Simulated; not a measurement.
System: InI, charge 1, doublet. InI+ (parent SMILES [In][I], doublet).
B3LYP-D3(BJ)/def2-TZVP minimum from the program:
```xyz
2

In     0.0000     0.0000    -1.7553
I      0.0000     0.0000     1.6229
```
Charge +1, spin multiplicity 2.

Total energies in def2-QZVPP, 9 correlated electrons, 18 frozen orbitals. Open shells are spin-unrestricted; no spin-orbit coupling. Correlated methods leave the cores frozen (noble-gas shells, and filled d and f shells in the p block). Past Kr the def2 sets carry scalar-relativistic core potentials. Spin-orbit terms, left out, reach several kcal/mol for Br and I, and more for heavier atoms. The spin of IIn+ (parent SMILES [In][I], doublet) was assumed, and the state is the lowest solution found for it.

```csv
method,program,energy (Eh),minus CCSDT(Q) (mEh)
HF,unnamed code,-485.68674,193.73
MP2,unnamed code,-485.84733,33.14
CCSD,unnamed code,-485.87293,7.55
CCSD(T),unnamed code,-485.87949,0.99
CCSDT(Q),unnamed code,-485.88048,0.00
```

Rough core times of the program's runs on a shared machine: CCSD(T) 6 min, CCSDT(Q) 70 min.
